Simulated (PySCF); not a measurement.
Ligands exchanged one at a time, In Br-C2H5. Isolated molecules, 0 K electronic values unless said otherwise. One relaxed conformer stands for each flexible species; it need not be the lowest. Strings in code marks are SMILES.

The four lowest singlet excitations (Tamm–Dancoff). Calculation: r2SCAN-D4/def2-TZVP // r2SCAN-D4/def2-SVP in PySCF 2.14.0. Excitations are Tamm–Dancoff values on a coarser integration grid. The basis has no diffuse functions, so Rydberg states are missing or too high.

```json
[
 {"state": "S1", "energy (eV)": "4.76", "wavelength (nm)": "261", "oscillator strength": "0.020"},
 {"state": "S2", "energy (eV)": "4.85", "wavelength (nm)": "256", "oscillator strength": "0.000"},
 {"state": "S3", "energy (eV)": "4.90", "wavelength (nm)": "253", "oscillator strength": "0.074"},
 {"state": "S4", "energy (eV)": "4.93", "wavelength (nm)": "251", "oscillator strength": "0.002"}
]
```

### Question
Identify which member gives these states.
(A) `C[CH2][In]([Br])[Br]` (C–C–In–Br torsion 175°)
(B) `C[CH2][In]([Br])[CH2]C` (C–C–In–Br torsion 180°, Br–In–C–C torsion -4°)
(C) `[Br][In]([Br])[Br]`

### Answer
A, `C[CH2][In]([Br])[Br]` (C–C–In–Br torsion 175°)
